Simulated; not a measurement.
Zr2+, 38 electrons, occupied as [Ar] 3d10 4s2 4p4 4d2 5d2 (not the ground configuration).

All-electron calculation, scalar-relativistic Kohn-Sham, r2SCAN, spin-polarised, spherical densities, finite nucleus; open shells are filled with parallel spins first (spin-orbit coupling, left out, can overturn this in heavy ions); meta-GGA in the generalised Kohn-Sham scheme; Fermi nuclear charge, rms radius 4.2694 fm. Program: a radial shooting solver on a logarithmic mesh with Libxc functionals.

Energy parts (hartree):
total: -3595.02299
kinetic: 3696.67899
electron-nucleus: -8611.22637
Hartree: 1432.82530
exchange-correlation: -113.30091

Orbitals (lengths in bohr, moments of r in powers of bohr; <r^-3> diverges for s and p1/2):
| orbital | occ. | eigenvalue (hartree) | <r^2> | <r^-3> |
|---|---|---|---|---|
| 1s up | 1 | -657.9167 | 0.001854 | - |
| 1s down | 1 | -657.9001 | 0.001854 | - |
| 2s up | 1 | -92.70390 | 0.03113 | - |
| 2s down | 1 | -92.68386 | 0.03112 | - |
| 2p up | 3 | -82.72725 | 0.02455 | 2155 |
| 2p down | 3 | -82.70261 | 0.02455 | 2155 |
| 3s up | 1 | -16.45500 | 0.2395 | - |
| 3s down | 1 | -16.43591 | 0.2395 | - |
| 3p up | 3 | -13.17027 | 0.2476 | 347.9 |
| 3p down | 3 | -13.14604 | 0.2474 | 347.2 |
| 3d up | 5 | -7.79728 | 0.2469 | 45.06 |
| 3d down | 5 | -7.76354 | 0.2455 | 45.09 |
| 4s up | 1 | -3.28883 | 1.581 | - |
| 4s down | 1 | -3.08229 | 1.580 | - |
| 4p up | 3 | -2.41599 | 1.920 | 49.47 |
| 4p down | 1 | -2.20586 | 1.927 | 50.17 |
| 4d up | 2 | -1.15035 | 3.208 | 4.387 |
| 4d down | 0 | -0.93873 | 3.358 | 4.326 |
| 5s up | 0 | -0.84168 | 9.216 | - |
| 5p up | 0 | -0.63856 | 12.67 | 7.626 |
| 5d up | 2 | -0.37994 | 22.52 | 0.6430 |
| 4f up | 0 | -0.29818 | 18.48 | 0.06806 |

The highest occupied level is 5d up at -10.339 eV. The configuration is held as typed, so some empty levels lie below it. Spin moment in Bohr magnetons: 6. The spin density at the nucleus is -1.635 e/bohr^3 (1s -1.104, 2s -0.270, 3s 1.753, 4s -2.014). The electron density at the nucleus is 7.606e+04 e/bohr^3 (large components only). The density falls to 0.001 e/bohr^3 at r = 5.52 bohr.

Cost: the calculation behind this needed 0.2 s (wall time) on one thread (processor not recorded).
